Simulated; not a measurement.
**Which method gave which barrier?**

Saddle point of CH8SSi2, closed shell (CH₈SSi₂ ([CH3][SiH]([SiH3])[SH]) → Si₂H₄S ([SiH3][SiH][S]) + CH₄; bonds formed: C2–H4; bonds broken: Si1–C2, S3–H4), PBE0-D4/def2-TZVP structure:

Si1  (-0.018, -0.174, -0.983)
C2  (0.845, 1.311, 0.232)
S3  (1.693, -0.939, -1.768)
H4  (1.485, 0.465, -0.605)
H5  (-0.906, 0.685, -1.819)
Si6  (-1.231, -1.354, 0.639)
H7  (0.952, 0.941, 1.249)
H8  (-0.052, 1.928, 0.123)
H9  (1.680, 1.981, -0.008)
H10  (-2.281, -0.500, 1.261)
H11  (-0.290, -1.818, 1.691)
H12  (-1.875, -2.524, -0.013)
(Å)

Program: an electronic-structure code. Basis: def2-TZVPP, with def2-QZVPP for the basis limit. Cores are frozen in the correlated methods. Extrapolation: Hartree–Fock as exp(−7.88 √X), correlation as X^−2.97. Four methods, as single points on the PBE0-D4 structures, gave these electronic barriers from the start structure: 1.934, 2.206, 2.625, 3.030 eV.

The methods were, in alphabetical order, BHLYP-D4, HF, r2SCAN-D4, SPW92. Which gave which? (A judgement: the text doesn't fix the answer.)

Computed: SPW92 1.934; r2SCAN-D4 2.206; BHLYP-D4 2.625; HF 3.030 eV. For comparison, CCSD(T) at an estimated basis limit (MP2 extrapolated from triple and quadruple zeta, plus CCSD(T) − MP2 in triple zeta) gives 2.421 eV.

T1 diagnostic: at most 0.017.

Labels in which every atom is bracketed show which atoms are joined, not bond orders.

For scale, one of the runs: CCSD(T)/def2-TZVPP, 269 basis functions, launched by `dft run in.yaml --threads 4 --pin off --events-out ev --progress --plain --max-ram 9574MiB`. The run took 2 min on 4 CPU threads of an Arm Neoverse V2 (shared host), with 6.2 GiB of host memory at its peak.
